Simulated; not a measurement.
```yaml
crystal:
  periodic: [false, false, false]
  atoms:
    - {symbol: Ca, position_ang: [0.157894, -3.150049, -3.153550]}
    - {symbol: O, position_ang: [-0.136594, -3.213320, -1.113847]}
    - {symbol: Ca, position_ang: [0.386916, -3.280073, 1.017133]}
    - {symbol: O, position_ang: [0.000097, -3.104779, 3.104798]}
    - {symbol: O, position_ang: [-0.142305, -1.111433, -3.219088]}
    - {symbol: Ca, position_ang: [-0.745550, -1.025429, -1.029339]}
    - {symbol: O, position_ang: [0.000278, -1.089470, 1.093112]}
    - {symbol: Ca, position_ang: [-0.387096, -1.017298, 3.283472]}
    - {symbol: Ca, position_ang: [0.390025, 1.017068, -3.285317]}
    - {symbol: O, position_ang: [0.016931, 1.090735, -1.091767]}
    - {symbol: Ca, position_ang: [0.756558, 1.029450, 1.033091]}
    - {symbol: O, position_ang: [0.140435, 1.112511, 3.220032]}
    - {symbol: O, position_ang: [-0.015663, 3.100588, -3.108644]}
    - {symbol: Ca, position_ang: [-0.384598, 3.278177, -1.017924]}
    - {symbol: O, position_ang: [0.133644, 3.214022, 1.114946]}
    - {symbol: Ca, position_ang: [-0.170970, 3.149303, 3.152902]}
basis:
  gaussian: {orbitals: def2-TZVP, initial_orbitals: start.molden}
total_charge: 1
magnetization: {spin_polarized: true, initial_magnetization: 1}
hamiltonian: {xc: pbe0, dispersion: d4}
scf: {omitted_lower_state_checks: [starts]}
output: {orbitals: {seedname: orbitals}}
```

The file start.molden holds the orbitals of an earlier run on this structure, at another level or in another basis.

```sh
$ dft run in.yaml --threads 4 --pin off --events-out ev --progress --plain --max-ram 6963MiB
```

(1) Does this run fit into the memory that it is given?

Results:

(1) No. It has 536 basis functions, and the program plans for 14 GiB where 7 GiB are given.

The PBE0-D4/def2-TZVP single point behind this (16 atoms in its input) lasted 20 s of wall time on 4 threads of Arm Neoverse V2. The host was shared, so the time is rough. The program was a development build.
